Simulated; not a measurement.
Br+, configuration [Ar] 3d10 4s2 4p4. Calculated with a radial shooting solver on a logarithmic mesh with Libxc functionals: scalar-relativistic Kohn-Sham, PBE, spin-unpolarised, spherical densities, finite nucleus; Fermi nuclear charge, rms radius 4.1629 fm.

Normalised radial functions P(r) = r R(r), r in bohr:

r              2s      2p
0.001649   0.2245  0.0041
0.001874   0.2520  0.0052
0.002147   0.2846  0.0067
0.00246    0.3209  0.0086
0.002819   0.3612  0.0110
0.003204   0.4031  0.0139
0.00367    0.4519  0.0178
0.004205   0.5054  0.0229
0.004779   0.5599  0.0289
0.005475   0.6222  0.0371
0.006273   0.6887  0.0475
0.007187   0.7587  0.0607
0.008168   0.8270  0.0764
0.009358   0.9008  0.0974
0.01072    0.9738  0.1238
0.01219    1.0396  0.1548
0.01396    1.1033  0.1957
0.01599    1.1562  0.2465
0.01832    1.1933  0.3089
0.02083    1.2085  0.3802
0.02386    1.1970  0.4713
0.02734    1.1497  0.5802
0.03107    1.0658  0.7005
0.0356     0.9279  0.8481
0.04078    0.7339  1.0162
0.04672    0.4805  1.2032
0.0531     0.1880  1.3935
0.06084   -0.1748  1.6048
0.0697    -0.5795  1.8168
0.07922   -0.9815  2.0059
0.09076   -1.4059  2.1817
0.104     -1.7957  2.3149
0.1191    -2.1159  2.3885
0.1354    -2.3237  2.3900
0.1551    -2.4201  2.3107
0.1777    -2.3763  2.1468
0.202     -2.2112  1.9229
0.2314    -1.9272  1.6292
0.2651    -1.5706  1.3048
0.3038    -1.1902  0.9812
0.3452    -0.8526  0.7036
0.3955    -0.5493  0.4575
0.4532    -0.3210  0.2722
0.515     -0.1754  0.1524
0.5901    -0.0821  0.0739
0.676     -0.0336  0.0316
0.7745    -0.0118  0.0117
0.8803    -0.0038  0.0040
1.009     -0.0009  0.0011
1.155     -0.0002  0.0002
1.313     0.0000  0.0000
1.505     0.0000  0.0000
1.724     0.0000  0.0000
1.975     0.0000  0.0000
2.245     0.0000  0.0000
2.572     0.0000  0.0000
2.946     0.0000  0.0000
3.348     0.0000  0.0000
3.836     0.0000  0.0000
4.395     0.0000  0.0000
5.035      0.0000  0.0000
5.723      0.0000  0.0000
6.557      0.0000  0.0000

2s: eigenvalue -1744.4 eV, 1 radial node at r = 0.0571 bohr, <r> = 0.190 bohr, 90 % of the charge inside 0.293 bohr. 2p: eigenvalue -1539.9 eV, 0 radial nodes, <r> = 0.165 bohr, 90 % of the charge inside 0.270 bohr.

Cost: the calculation behind this took 0.12 s of wall time on one thread (processor not recorded).
